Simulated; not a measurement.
Cost and result up the ladder for Cu(IH)(CF3) (C₄H₄CuF₃N₂) (14 atoms). Charge 0, multiplicity 1. Geometry: PBE-D4/def2-SVP.

```xyz
14

Cu    0.8620   -0.2126    1.1773
C    -0.2402    0.0641   -0.3296
N     0.1203    0.3821   -1.6093
C    -0.9651    0.5067   -2.4617
C    -2.0749    0.2572   -1.6948
N    -1.6026   -0.0051   -0.4188
H     1.0959    0.5085   -1.8805
H    -0.8694    0.7569   -3.5220
H    -3.1370    0.2471   -1.9552
H    -2.1864   -0.2293    0.3875
C     2.0023   -0.5044    2.7382
F     2.3585    0.6521    3.4056
F     3.2059   -1.1211    2.4509
F     1.4307   -1.3021    3.7123
```

The program on 4 threads of Arm Neoverse V1 on a shared host. Times are rough, and most runs start from the orbitals of an earlier one. r2SCAN0-D4/def2-TZVP serves as the yardstick here, not as an exact answer. Differences are given only for rows in sets of like size (and for xTB, whose basis is part of the method), since another set adds its own error. Binding counts from free atoms at the same level (Cu doublet, C triplet, N quartet, H doublet, F doublet; other spins of the atoms weren't run), without zero-point energy or a counterpoise term.

The 6-31G sets use Cartesian d functions. B3LYP takes the VWN-RPA correlation. Correlated methods freeze 18 core orbitals. The rows differ in basis, and correlated rows in double-zeta sets carry the largest basis error.

Correlated methods converge slowly with the basis, most of all in double-zeta sets.

| level | functions | binding energy per atom (eV) | difference from r2SCAN0-D4/def2-TZVP (eV) | remarks |
| --- | --- | --- | --- | --- |
| CCSD(T)/def2-SVP | 177 | 4.06 | – | test for broken spin undecided |
| BLYP-D4/def2-TZVPD | 426 | 4.36 | 0.18 | – |
| PBE-D4/def2-TZVPD | 426 | 4.53 | 0.36 | – |
| r2SCAN-D4/def2-TZVP | 348 | 4.33 | 0.15 | – |
| HF/6-31G | 118 | 2.59 | – | – |
| PBE-D4/def2-TZVP | 348 | 4.53 | 0.35 | – |
| PBE-D4/def2-SVP | 177 | 4.65 | – | – |
| B3LYP-D4/6-31G | 118 | 4.21 | – | – |
| r2SCAN0-D4/def2-TZVP | 348 | 4.18 | 0.00 | – |
| PBE0-D4/def2-TZVPD | 426 | 4.34 | 0.16 | – |
| PBE0-D4/def2-SVP | 177 | 4.43 | – | – |
| MP2/def2-TZVP | 348 | 4.30 | 0.13 | test for broken spin undecided |
| BLYP-D4/def2-TZVP | 348 | 4.36 | 0.18 | – |
| r2SCANh-D4/def2-TZVP | 348 | 4.27 | 0.09 | – |

**Question.** Estimate how long each takes.

**Answer.** HF/6-31G 1.3 s; PBE-D4/def2-SVP 3.1 s; B3LYP-D4/6-31G 3.1 s; PBE0-D4/def2-SVP 4.2 s; PBE-D4/def2-TZVP 6.5 s; BLYP-D4/def2-TZVP 7 s; PBE-D4/def2-TZVPD 12 s; BLYP-D4/def2-TZVPD 12 s; r2SCAN-D4/def2-TZVP 13 s; MP2/def2-TZVP 17 s; r2SCANh-D4/def2-TZVP 19 s; r2SCAN0-D4/def2-TZVP 20 s; PBE0-D4/def2-TZVPD 22 s; CCSD(T)/def2-SVP 3.3 min. On shared hardware such times vary by a factor of up to 3.
